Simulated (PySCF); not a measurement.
Mg(Et)(NMe2), SMILES C[CH2][Mg][N](C)C (C4H11MgN), GFN2-xTB optimised geometry.

```
17

Mg    -0.80    -1.93     0.00
C     -2.00    -0.17     0.00
C     -1.09     0.98     0.41
H     -2.84    -0.24     0.69
H     -2.40     0.01    -1.00
H     -0.24     1.06    -0.28
H     -0.71     0.83     1.42
H     -1.63     1.93     0.38
N      1.13    -1.93     0.00
C      1.80    -1.47     1.18
C      1.77    -1.42    -1.18
H      2.84    -1.83     1.21
H      1.84    -0.36     1.25
H      1.27    -1.85     2.07
H      1.82    -0.31    -1.20
H      2.81    -1.78    -1.24
H      1.23    -1.76    -2.06
```

Density from CAM-B3LYP/def2-SVP (PySCF) at that geometry.

Minimum of the electron density along straight lines between bonded atoms, close to the bond critical point (lines longer than 1.1 times the sum of covalent radii, or with two minima, are not listed):

| bond | length / Å | ρ at the minimum / e bohr⁻³ | ∇²ρ there / e bohr⁻⁵ | position (fraction from the first atom) |
|---|---|---|---|---|
| Mg1–C2 | 2.126 | ? | ? | 0.42 |
| C2–C3 | 1.519 | 0.243 | ? | 0.49 |
| C2–H4 | 1.093 | 0.269 | -0.94 | 0.62 |
| C2–H5 | 1.094 | 0.268 | -0.93 | 0.62 |
| C3–H6 | 1.092 | 0.274 | -1.00 | 0.62 |
| C3–H7 | 1.093 | 0.274 | -0.99 | 0.62 |
| C3–H8 | 1.094 | 0.273 | -0.99 | 0.62 |
| Mg1–N9 | 1.930 | 0.064 | 0.46 | 0.43 |
| N9–C10 | 1.437 | 0.282 | -0.81 | 0.59 |
| N9–C11 | 1.436 | 0.283 | -0.81 | 0.59 |
| C10–H12 | 1.101 | 0.272 | -0.99 | 0.63 |
| C10–H13 | 1.107 | 0.269 | -0.96 | 0.62 |
| C10–H14 | 1.095 | 0.275 | -1.00 | 0.62 |
| C11–H15 | 1.108 | 0.268 | -0.95 | 0.62 |
| C11–H16 | 1.101 | 0.272 | -0.99 | 0.63 |
| C11–H17 | 1.095 | 0.274 | -1.00 | 0.62 |

Problem. Complete the blanks.

Solution. 
- Mg1–C2, ρ at the minimum / e bohr⁻³: 0.050
- Mg1–C2, ∇²ρ there / e bohr⁻⁵: 0.22
- C2–C3, ∇²ρ there / e bohr⁻⁵: -0.55
